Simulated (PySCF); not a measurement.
PySCF input for Al(F)(Br)(OMe) (CH3AlBrFO), SMILES [O]([Al]([F])[Br])C, PBE/def2-TZVP. Geometry: B3LYP-D3(BJ)/def2-SVP. The structure was generated by enumeration; whether it is a known compound was not checked. The values are those of a single conformer.

```python
import numpy as np
from pyscf import gto, scf, dft, lo
from pyscf.data import radii
from pyscf.prop.polarizability import rks as pol

mol = gto.M(
    atom='''
    Al    0.67921274   -0.51652398   -0.00000000
    F     2.33287911   -0.50581659   -0.00000000
    Br   -0.42927877    1.43155355    0.00000000
    O    -0.11286700   -1.99365260    0.00000000
    C    -1.42243844   -2.49248600   -0.00000000
    H    -1.59027171   -3.12163511   -0.89140243
    H    -1.59027171   -3.12163511    0.89140243
    H    -2.18281042   -1.68980618   -0.00000000
    ''',
    basis='def2-TZVP',
    charge=0,
    spin=0,
    symmetry=True,
    max_memory=1600,
    verbose=4,
)
mf = dft.RKS(mol, xc='pbe').density_fit(auxbasis='def2-universal-jkfit')
mf.grids.level = 3
mf.conv_tol = 1e-10
mf.max_cycle = 100
mf.kernel()
mf.analyze()

# [left out here: the lines that compute and print the populations, bond orders and multipoles]
```

Output:

```
[...]
MO #124 (A" #41), energy= 2.03775031510403 occ= 0
MO #125 (A' #84), energy= 2.06802643292224 occ= 0
MO #126 (A' #85), energy= 2.16617693053771 occ= 0
MO #127 (A' #86), energy= 2.16984056578936 occ= 0
MO #128 (A' #87), energy= 2.21542837983455 occ= 0
MO #129 (A" #42), energy= 2.21677295929359 occ= 0
MO #130 (A' #88), energy= 2.25395215649629 occ= 0
MO #131 (A" #43), energy= 2.26893957232412 occ= 0
MO #132 (A' #89), energy= 2.33982219202251 occ= 0
MO #133 (A" #44), energy= 2.38466447102665 occ= 0
MO #134 (A" #45), energy= 2.4568733313986 occ= 0
MO #135 (A' #90), energy= 2.46056227553369 occ= 0
MO #136 (A' #91), energy= 2.48709229992549 occ= 0
MO #137 (A' #92), energy= 2.53146521470362 occ= 0
MO #138 (A' #93), energy= 2.55148795987298 occ= 0
MO #139 (A' #94), energy= 2.70638561002935 occ= 0
MO #140 (A" #46), energy= 2.71536732344239 occ= 0
MO #141 (A' #95), energy= 2.88320182243114 occ= 0
MO #142 (A" #47), energy= 2.96646744612873 occ= 0
MO #143 (A' #96), energy= 3.03313195172724 occ= 0
MO #144 (A' #97), energy= 3.0940213222725 occ= 0
MO #145 (A" #48), energy= 3.1696416541426 occ= 0
MO #146 (A" #49), energy= 3.1946664114147 occ= 0
MO #147 (A' #98), energy= 3.24839824790209 occ= 0
MO #148 (A" #50), energy= 3.28670378362982 occ= 0
MO #149 (A' #99), energy= 3.36165156625055 occ= 0
MO #150 (A' #100), energy= 3.41339655274487 occ= 0
MO #151 (A' #101), energy= 3.44358607366768 occ= 0
MO #152 (A" #51), energy= 3.46025851249062 occ= 0
MO #153 (A' #102), energy= 3.51357723519981 occ= 0
MO #154 (A' #103), energy= 3.55249393569364 occ= 0
MO #155 (A' #104), energy= 3.8744584937551 occ= 0
MO #156 (A" #52), energy= 3.89024001363664 occ= 0
MO #157 (A' #105), energy= 3.9076374842383 occ= 0
MO #158 (A" #53), energy= 3.95568815707604 occ= 0
MO #159 (A' #106), energy= 4.02099573329972 occ= 0
MO #160 (A' #107), energy= 4.06842176322596 occ= 0
MO #161 (A" #54), energy= 4.07338216080714 occ= 0
MO #162 (A' #108), energy= 4.10456638347092 occ= 0
MO #163 (A' #109), energy= 4.21628140150734 occ= 0
MO #164 (A' #110), energy= 4.38471028554604 occ= 0
MO #165 (A" #55), energy= 5.02564760156305 occ= 0
MO #166 (A' #111), energy= 5.03696531823918 occ= 0
MO #167 (A' #112), energy= 5.21978909800197 occ= 0
MO #168 (A" #56), energy= 5.22607917844798 occ= 0
MO #169 (A" #57), energy= 5.64469255205179 occ= 0
MO #170 (A' #113), energy= 5.71269871493128 occ= 0
MO #171 (A' #114), energy= 5.94118354471432 occ= 0
MO #172 (A" #58), energy= 6.30817138991906 occ= 0
MO #173 (A' #115), energy= 6.40560898638611 occ= 0
MO #174 (A" #59), energy= 6.64297331969036 occ= 0
MO #175 (A' #116), energy= 6.72832838009834 occ= 0
MO #176 (A' #117), energy= 6.73012132038601 occ= 0
MO #177 (A" #60), energy= 6.73424324392965 occ= 0
MO #178 (A' #118), energy= 6.74686292070287 occ= 0
MO #179 (A' #119), energy= 6.747346815219 occ= 0
MO #180 (A" #61), energy= 6.74844665408642 occ= 0
MO #181 (A" #62), energy= 6.75028824628144 occ= 0
MO #182 (A' #120), energy= 6.78178808048952 occ= 0
MO #183 (A' #121), energy= 7.00139462406274 occ= 0
MO #184 (A' #122), energy= 7.26462935941748 occ= 0
MO #185 (A' #123), energy= 7.6828218763857 occ= 0
MO #186 (A" #63), energy= 8.16792533856375 occ= 0
MO #187 (A' #124), energy= 8.20820143662414 occ= 0
MO #188 (A" #64), energy= 8.35439433537049 occ= 0
MO #189 (A' #125), energy= 8.46338328296104 occ= 0
MO #190 (A' #126), energy= 8.51842489331506 occ= 0
MO #191 (A" #65), energy= 8.9939429284781 occ= 0
MO #192 (A' #127), energy= 9.44037872683163 occ= 0
MO #193 (A' #128), energy= 9.5992433086771 occ= 0
MO #194 (A' #129), energy= 22.0600066103924 occ= 0
MO #195 (A' #130), energy= 43.3825542833134 occ= 0
MO #196 (A' #131), energy= 56.3632908415762 occ= 0
 ** Mulliken pop on meta-lowdin orthogonal AOs  **
 ** Mulliken pop  **
pop of  0 Al 1s           1.99996
pop of  0 Al 2s           1.99923
pop of  0 Al 3s           0.58635
pop of  0 Al 4s           0.00926
pop of  0 Al 5s           0.00025
pop of  0 Al 2px          1.99978
pop of  0 Al 2py          1.99974
pop of  0 Al 2pz          1.99971
pop of  0 Al 3px          0.37228
pop of  0 Al 3py          0.43701
pop of  0 Al 3pz          0.34470
pop of  0 Al 4px          0.01242
pop of  0 Al 4py          0.01231
pop of  0 Al 4pz          0.00320
pop of  0 Al 5px          0.00061
pop of  0 Al 5py          0.00104
pop of  0 Al 5pz          0.00037
pop of  0 Al 6px          0.00070
pop of  0 Al 6py          0.00060
pop of  0 Al 6pz          0.00009
pop of  0 Al 3dxy         0.01213
pop of  0 Al 3dyz         0.01354
pop of  0 Al 3dz^2        0.00227
pop of  0 Al 3dxz         0.01512
pop of  0 Al 3dx2-y2      0.00937
pop of  0 Al 4dxy         0.00336
pop of  0 Al 4dyz         0.00065
pop of  0 Al 4dz^2        0.00046
pop of  0 Al 4dxz         0.00069
pop of  0 Al 4dx2-y2      0.00356
pop of  0 Al 4f-3         0.00191
pop of  0 Al 4f-2         0.00031
pop of  0 Al 4f-1         0.00057
pop of  0 Al 4f+0         0.00121
pop of  0 Al 4f+1         0.00056
pop of  0 Al 4f+2         0.00029
pop of  0 Al 4f+3         0.00134
pop of  1 F 1s            1.99995
pop of  1 F 2s            1.83597
pop of  1 F 3s            0.00148
pop of  1 F 4s            0.00026
pop of  1 F 5s            0.00004
pop of  1 F 2px           1.84051
pop of  1 F 2py           1.91508
pop of  1 F 2pz           1.89600
pop of  1 F 3px           0.00075
pop of  1 F 3py           0.00149
pop of  1 F 3pz           0.00183
pop of  1 F 4px           0.00083
pop of  1 F 4py           0.00012
pop of  1 F 4pz           0.00008
pop of  1 F 3dxy          0.00145
pop of  1 F 3dyz          0.00001
pop of  1 F 3dz^2         0.00090
pop of  1 F 3dxz          0.00164
pop of  1 F 3dx2-y2       0.00292
pop of  1 F 4dxy          0.00023
pop of  1 F 4dyz          0.00000
pop of  1 F 4dz^2         0.00017
pop of  1 F 4dxz          0.00029
pop of  1 F 4dx2-y2       0.00058
pop of  1 F 4f-3          0.00004
pop of  1 F 4f-2          0.00000
pop of  1 F 4f-1          0.00000
pop of  1 F 4f+0          0.00001
pop of  1 F 4f+1          0.00003
pop of  1 F 4f+2          0.00003
pop of  1 F 4f+3          0.00006
pop of  2 Br 1s           1.99997
pop of  2 Br 2s           1.99923
pop of  2 Br 3s           1.99886
pop of  2 Br 4s           1.88588
pop of  2 Br 5s           0.00162
pop of  2 Br 6s           0.00186
pop of  2 Br 2px          1.99998
pop of  2 Br 2py          1.99998
pop of  2 Br 2pz          1.99998
pop of  2 Br 3px          1.99972
pop of  2 Br 3py          1.99969
pop of  2 Br 3pz          1.99973
pop of  2 Br 4px          1.82576
pop of  2 Br 4py          1.66361
pop of  2 Br 4pz          1.87754
pop of  2 Br 5px          0.00075
pop of  2 Br 5py          0.00100
pop of  2 Br 5pz          0.00093
pop of  2 Br 6px          0.00045
pop of  2 Br 6py          0.00074
pop of  2 Br 6pz          0.00022
pop of  2 Br 3dxy         1.99986
pop of  2 Br 3dyz         1.99987
pop of  2 Br 3dz^2        1.99988
pop of  2 Br 3dxz         1.99988
pop of  2 Br 3dx2-y2      1.99986
pop of  2 Br 4dxy         0.00629
pop of  2 Br 4dyz         0.00287
pop of  2 Br 4dz^2        0.00211
pop of  2 Br 4dxz         0.00095
pop of  2 Br 4dx2-y2      0.00411
pop of  2 Br 5dxy         0.00053
pop of  2 Br 5dyz         0.00044
pop of  2 Br 5dz^2        0.00017
pop of  2 Br 5dxz         0.00020
pop of  2 Br 5dx2-y2      0.00047
pop of  2 Br 6dxy         0.00004
pop of  2 Br 6dyz         0.00001
pop of  2 Br 6dz^2        0.00003
pop of  2 Br 6dxz         0.00001
pop of  2 Br 6dx2-y2      0.00003
pop of  2 Br 4f-3         0.00036
pop of  2 Br 4f-2         0.00022
pop of  2 Br 4f-1         0.00027
pop of  2 Br 4f+0         0.00014
pop of  2 Br 4f+1         0.00010
pop of  2 Br 4f+2         0.00008
pop of  2 Br 4f+3         0.00080
pop of  3 O 1s            1.99993
pop of  3 O 2s            1.59016
pop of  3 O 3s            0.00263
pop of  3 O 4s            0.00058
pop of  3 O 5s            0.00009
pop of  3 O 2px           1.46306
pop of  3 O 2py           1.71597
pop of  3 O 2pz           1.79745
pop of  3 O 3px           0.00258
pop of  3 O 3py           0.00408
pop of  3 O 3pz           0.00504
pop of  3 O 4px           0.00028
pop of  3 O 4py           0.00108
pop of  3 O 4pz           0.00031
pop of  3 O 3dxy          0.00163
pop of  3 O 3dyz          0.00130
pop of  3 O 3dz^2         0.00130
pop of  3 O 3dxz          0.00024
pop of  3 O 3dx2-y2       0.00232
pop of  3 O 4dxy          0.00019
pop of  3 O 4dyz          0.00026
pop of  3 O 4dz^2         0.00018
pop of  3 O 4dxz          0.00002
pop of  3 O 4dx2-y2       0.00028
pop of  3 O 4f-3          0.00030
pop of  3 O 4f-2          0.00014
pop of  3 O 4f-1          0.00012
pop of  3 O 4f+0          0.00014
pop of  3 O 4f+1          0.00016
pop of  3 O 4f+2          0.00000
pop of  3 O 4f+3          0.00031
pop of  4 C 1s            1.99985
pop of  4 C 2s            1.01474
pop of  4 C 3s            0.00305
pop of  4 C 4s            0.00125
pop of  4 C 5s            0.00010
pop of  4 C 2px           0.82763
pop of  4 C 2py           1.09721
pop of  4 C 2pz           1.14986
pop of  4 C 3px           0.00614
pop of  4 C 3py           0.00280
pop of  4 C 3pz           0.00276
pop of  4 C 4px           0.00063
pop of  4 C 4py           0.00048
pop of  4 C 4pz           0.00019
pop of  4 C 3dxy          0.00240
pop of  4 C 3dyz          0.00138
pop of  4 C 3dz^2         0.00136
pop of  4 C 3dxz          0.00217
pop of  4 C 3dx2-y2       0.00217
pop of  4 C 4dxy          0.00009
pop of  4 C 4dyz          0.00013
pop of  4 C 4dz^2         0.00016
pop of  4 C 4dxz          0.00000
pop of  4 C 4dx2-y2       0.00012
pop of  4 C 4f-3          0.00044
pop of  4 C 4f-2          0.00007
pop of  4 C 4f-1          0.00118
pop of  4 C 4f+0          0.00001
pop of  4 C 4f+1          0.00010
pop of  4 C 4f+2          0.00002
pop of  4 C 4f+3          0.00029
pop of  5 H 1s            0.87502
pop of  5 H 2s            0.00437
pop of  5 H 3s            0.00269
pop of  5 H 2px           0.00015
pop of  5 H 2py           0.00029
pop of  5 H 2pz           0.00051
pop of  6 H 1s            0.87502
pop of  6 H 2s            0.00437
pop of  6 H 3s            0.00269
pop of  6 H 2px           0.00015
pop of  6 H 2py           0.00029
pop of  6 H 2pz           0.00051
pop of  7 H 1s            0.88828
pop of  7 H 2s            0.00430
pop of  7 H 3s            0.00263
pop of  7 H 2px           0.00044
pop of  7 H 2py           0.00053
pop of  7 H 2pz           0.00010
 [note: PySCF takes these on meta-Lowdin orbitals]
 ** Mulliken atomic charges  **
charge of    0Al =      1.15305
charge of    1F =     -0.50277
charge of    2Br =     -0.27707
charge of    3O =     -0.59212
charge of    4C =     -0.11878
charge of    5H =      0.11698
charge of    6H =      0.11698
charge of    7H =      0.10372
Dipole moment(X, Y, Z, Debye): -1.83489, -0.81308,  0.00000
Mulliken charges [ 0.6082 -0.292  -0.2106 -0.2576 -0.2107  0.1223  0.1223  0.1181] spin [0. 0. 0. 0. 0. 0. 0. 0.]
lowdin charges [-0.3912  0.009   0.311   0.1076 -0.3641  0.1101  0.1101  0.1075] spin [0. 0. 0. 0. 0. 0. 0. 0.]
meta_lowdin charges [ 1.1531 -0.5028 -0.2771 -0.5921 -0.1188  0.117   0.117   0.1037] spin [0. 0. 0. 0. 0. 0. 0. 0.]
IAO charges [ 1.2339 -0.5413 -0.2785 -0.634  -0.2004  0.1452  0.1452  0.13  ] spin [0. 0. 0. 0. 0. 0. 0. 0.]
bond order Al1-F2: Mayer 1.167, Wiberg (Lowdin) 1.740
bond order Al1-Br3: Mayer 1.205, Wiberg (Lowdin) 2.012
bond order Al1-O4: Mayer 1.314, Wiberg (Lowdin) 1.623
bond order Al1-C5: Mayer 0.056, Wiberg (Lowdin) 0.206
bond order O4-C5: Mayer 0.964, Wiberg (Lowdin) 1.538
bond order C5-H6: Mayer 0.963, Wiberg (Lowdin) 0.938
bond order C5-H7: Mayer 0.963, Wiberg (Lowdin) 0.938
bond order C5-H8: Mayer 0.958, Wiberg (Lowdin) 0.931
dipole / D [-1.8349 -0.8131 -0.    ] traceless quadrupole (Buckingham) / D A [[-5.1381  4.7646 -0.    ]
 [ 4.7646  0.174  -0.    ]
 [-0.     -0.      4.9641]]
ESP charges [ 0.8628 -0.3796 -0.2251 -0.3198 -0.3056  0.1409  0.1409  0.0854]
Isotropic polarizability 58.7114107931
Polarizability anisotropy 19.4402669601
```

The calculation finished and met its thresholds.
